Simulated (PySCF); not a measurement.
Several molecules and their computed UV-vis stick spectra, shuffled. The calculation used PySCF 2.14.0, density-fitted response routines, TDDFT CAM-B3LYP/def2-SVPD, vertical, gas phase, core orbitals frozen in the response. Geometries: PBE0-D3(BJ)/def2-SVP; one conformer of each isolated species. Triplets are in the Tamm–Dancoff approximation. Relativistic effects are left out although some hold elements past zinc.

A. `C[AsH2+][GaH3-]`
B. `CC#CC#CC`
C. `CC(C)OBC1=CC=CS1`
D. `CNB[AsH2]`
E. `C(NC)(C=C)=O`

Lowest singlet levels (six at most, fewer where fewer were computed) with oscillator strengths:

1. 4.90 eV (f 0.000); 6.10 eV (f 0.098); 6.57 eV (f 0.431); 6.75 eV (f 0.000); 7.37 eV (f 0.023); 7.59 eV (f 0.007); T1 3.93 eV
2. 5.76 eV (f 0.056); 6.26 eV (f 0.046); 6.45 eV (f 0.048); 6.91 eV (f 0.137); 7.06 eV (f 0.049); 7.35 eV (f 0.219); T1 5.02 eV
3. 4.68 eV (f 0.000); 4.88 eV (f 0.002 summed over 2 states); 6.45 eV (f 0.000 summed over 2 states); 6.94 eV (f 0.004 summed over 2 states); 7.22 eV (f 0.000); 7.51 eV (f 0.000 summed over 2 states); T1 3.82 eV
4. 6.63 eV (f 0.001); 6.67 eV (f 0.018); 6.86 eV (f 0.051); 7.22 eV (f 0.035); 7.26 eV (f 0.018); 7.37 eV (f 0.055); T1 6.09 eV
5. 5.17 eV (f 0.168); 5.39 eV (f 0.144); 5.99 eV (f 0.002); 6.56 eV (f 0.003); 6.60 eV (f 0.002); 6.90 eV (f 0.005); T1 3.44 eV

Question: Which spectrum belongs to which structure?

Answer: 1 = E, 2 = D, 3 = B, 4 = A, 5 = C.
- A: S1 at 6.63 eV, HOMO-1/HOMO→LUMO (≥67%), HOMO-1/HOMO→LUMO+1 (≥13%); Löwdin shares by element: HOMO (one of a set within 0.03 eV) hydrogen 54% or more, gallium 40%; LUMO arsenic 28%, carbon 14%, gallium 13%, hydrogen 12% or more (atoms not listed hold the other 32%); HOMO -9.12 and LUMO 0.38 eV.
- B: S1 at 4.68 eV, HOMO-1/HOMO→LUMO/LUMO+1 (≥96%); Löwdin shares by element: HOMO (one of a set within 0.03 eV) carbon 85% or more (atoms not listed hold the other 15%); LUMO (one of a set within 0.03 eV) carbon 76% or more (atoms not listed hold the other 24%); HOMO -7.94 and LUMO 0.95 eV; point group D3d, 6 of its 10 listed states under f = 0.0005.
- C: S1 at 5.17 eV, HOMO→LUMO (79%), HOMO-1→LUMO (16%); Löwdin shares by element: HOMO carbon 80% or more (atoms not listed hold the other 20%); LUMO carbon 34% or more, boron 15%, sulfur 14% (atoms not listed hold the other 37%); HOMO -8.32 and LUMO -0.29 eV.
- D: S1 at 5.76 eV, HOMO→LUMO (72%), HOMO→LUMO+1 (18%); Löwdin shares by element: HOMO arsenic 61%, boron 14%, nitrogen 8%, hydrogen 6% or more; LUMO boron 37%, arsenic 20%, nitrogen 9%, hydrogen 8% or more (atoms not listed hold the other 26%); HOMO -8.15 and LUMO 0.85 eV.
- E: S1 at 4.90 eV, HOMO-1→LUMO (82%), HOMO→LUMO (11%); Löwdin shares by element: HOMO nitrogen 42%, oxygen 27%, carbon 17% or more; LUMO carbon 68% or more, oxygen 10% (atoms not listed hold the other 23%); HOMO -8.86 and LUMO 0.07 eV.

A slash joins orbitals within 0.01 eV of each other, whose weights are summed (≥ marks a lower bound).

Run times: 5 timed runs behind this (TDDFT CAM-B3LYP/def2-SVPD; inputs of 11 to 21 atoms) took 21 s to 9.6 min of wall time each (median 68 s), on one thread of Arm Neoverse V1 (where recorded). Some hosts were shared, so the times are rough.
